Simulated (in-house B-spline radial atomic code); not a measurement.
# One electron outside the [He] 2s2 2p6 core: Pa LXXXI (Pa80+)

Computed with a B-spline radial code for spherical atoms, no-pair Dirac-Coulomb Hamiltonian, finite nucleus. Rungs: frozen-core Dirac-Hartree-Fock (DHF); Brueckner orbitals from the second-order correlation potential; the same with the Coulomb interaction screened by the core and the hole-particle interaction summed; Breit and QED terms from differences of relaxed Dirac-Fock atoms, where computed. Partial waves beyond l = 6 are extrapolated. The tables show a selection of states; those near core-excited levels, with erratic corrections or far from their DHF start are never shown.

Command:
```bash
python run_mb.py task.json out
```
Settings (nuclear radius in fm, box in bohr, cutoff in hartree):
```
basis_form          2
Z                   91
core_configuration  [He] 2s2 2p6
rms_radius          5.69952
mass_number         231
speed_of_light      137.036
box_radius          2.607
lmax                6
intervals           56
virtual_cutoff      16562.0
```

Time taken, with all properties: 27 s on 1 thread of Arm Neoverse V1, on a shared host.

Removal energies (eV):

```
state      DHF  second order  screened  Breit + QED    final
3s1/2  11861.3       11862.4   11862.4        -25.2  11837.2
3p1/2  11635.4       11636.8   11636.8        -24.3  11612.5
3p3/2  10605.3       10606.4   10606.4        -13.1  10593.3
3d3/2  10359.3       10360.7   10360.7        -9.51  10351.2
3d5/2  10135.9         10137     10137        -4.98  10132.1
4s1/2  6407.37       6407.85   6407.85        -9.88  6397.96
4p1/2  6314.85       6315.48   6315.48        -9.47     6306
4p3/2  5893.41        5893.9   5893.89        -5.25  5888.64
4d3/2   5799.9             ?         ?            ?        ?
4d5/2  5703.64             ?         ?            ?        ?
4f5/2  5656.59       5656.94   5656.94            -        -
4f7/2  5614.59        5614.9    5614.9            -        -
5s1/2  3996.97       3997.19   3997.19            -        -
5p1/2  3950.87       3951.15   3951.15            -        -
```

Task: What does correlation do to 4d3/2?

Result: It adds 0.4992 eV to the removal energy in second order and 0.4952 eV with screening; Breit and QED add -3.59 eV, for a final 5796.81 eV.

Task: What does correlation do to 4d5/2?

Result: It adds 0.399 eV to the removal energy in second order and 0.3965 eV with screening; Breit and QED add -1.86 eV, for a final 5702.18 eV.

Task: How does the lowest state compare with the NIST ionisation energy?

Result: 3s1/2 is bound by 11837.2 eV, without recoil; NIST lists 11840 ± 150 eV (tabulated theory), a difference of -2.8 eV.

Electric-dipole lines from 3s1/2 (reduced matrix elements in atomic units, length form, static core polarisation, sign of DHF taken positive):

```json
{"upper": "3p1/2", "DHF": "0.1071", "+ core polarisation": "0.1064", "+ Brueckner": "0.1063", "λ (nm)": "5.5178", "A (s⁻¹)": "6.82e+10"}
{"upper": "3p3/2", "DHF": "0.1614", "+ core polarisation": "0.1604", "+ Brueckner": "0.1604", "λ (nm)": "0.99675", "A (s⁻¹)": "1.32e+13"}
```

Task: What radiative lifetime does 3d3/2 get from its electric-dipole decays?

Result: The rates to lower computed states sum to 9.77e+12 s⁻¹, a lifetime of 0.000102 ns.

Magnetic hyperfine constants per unit nuclear g factor (MHz, nucleus as a uniformly magnetised ball; they apply to isotopes with nuclear spin):

| state | DHF | + core polarisation | + Brueckner |
| --- | --- | --- | --- |
| 3s1/2 | 1.761e+07 | 1.793e+07 | 1.794e+07 |
| 3p1/2 | 6.236e+06 | 6.349e+06 | 6.352e+06 |
| 3p3/2 | 463700 | 458300 | 458500 |
| 4s1/2 | 7.097e+06 | 7.213e+06 | 7.215e+06 |
| 4p1/2 | 2.561e+06 | 2.6e+06 | 2.601e+06 |
| 4p3/2 | 194900 | 191500 | 191500 |
